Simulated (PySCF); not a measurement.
How methods differ on the ionisation energy of Th⁷³⁺

Th⁷³⁺ [Ne] 3s2 3p5 (2P) → Th⁷⁴⁺ [Ne] 3s2 3p4 (3P), as a difference of total energies. Computed with PySCF 2.14 in an uncontracted even-tempered set (17 s from 24 bohr⁻², ratio 2.5; 13 p from 31 bohr⁻², ratio 2.5; 4 d from 120 bohr⁻², ratio 2.7; 4 f from 190 bohr⁻², ratio 2.7), with the spin-free X2C one-electron Hamiltonian (Gaussian nucleus). Correlated levels: outer shells: 1s2 frozen; virtual orbitals above 40 to 60 times the deepest correlated orbital energy dropped. The calculations carry no spin-orbit coupling.

| method | ionisation energy (eV) |
| --- | --- |
| UHF | 9644.4 |
| LDA | 9645.6 |
| PBE | 9647.3 |
| PBE0 | 9647.1 |
| r2SCAN | 9648.1 |
| TPSS | 9647.6 |
| SCS-MP2 (outer shells) | 9645.7 |

Estimate what TPSSh gives.

9647.5 eV, closest to TPSS among the rows shown.

Estimate what MP2 (outer shells) gives.

9645.8 eV, closest to SCS-MP2 (outer shells) among the rows shown.

Spin-orbit coupling is strong in these open shells (close to jj coupling). The scalar numbers leave it out and a first-order estimate fails, so it can dominate the gap to the real levels.

Breit and QED terms and the two-electron picture change are absent.

For comparison: 9370 ± 90 eV (theoretical estimate listed by NIST; NIST Atomic Spectra Database, ionization energies).
